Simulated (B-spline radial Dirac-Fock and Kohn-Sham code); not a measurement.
## K-line shifts caused by a second vacancy in Np²⁺

System: neptunium as Np²⁺, configuration 1s2 2s2 2p6 3s2 3p6 3d10 4s2 4p6 4d10 4f14 5s2 5p6 5d10 5f5 6s2 6p6.

These are calculated numbers from an atomic code on a B-spline grid; the model is ΔSCF Dirac-Fock with Breit, self-energy and vacuum polarisation, finite nucleus, configuration average. Each two-hole energy is an average over J within one jj subconfiguration, not an observable level; in light atoms, where LS coupling holds, the j-resolved values are not observed lines, and for a K spectator the Kα1 hypersatellite is nearly forbidden. No correlation.

Lines without a spectator: Kα2 (K-L2) 97063.7 eV, Kα1 (K-L3) 101054.8 eV, Kβ3 (K-M2) 113292.4 eV, Kβ1 (K-M3) 114222.6 eV. Shifts in eV with one spectator hole (a dash: not computed, or left out as unreliable):

| spectator hole | Kα2 | Kα1 | Kβ3 | Kβ1 |
| --- | --- | --- | --- | --- |
| K (1s) | +1429.1 | +1612.9 | +1873.6 | +1917.9 |
| L2 (2p1/2) | +203.1 | +296.4 | – | +508.1 |
| L3 (2p3/2) | +112.7 | +139.0 | +312.1 | – |
| M2 (3p1/2) | – | +51.3 | +86.4 | +103.8 |
| M3 (3p3/2) | +19.26 | – | +59.5 | +62.9 |
| M4 (3d3/2) | +5.49 | +3.18 | – | – |
| M5 (3d5/2) | -0.96 | +4.90 | – | – |
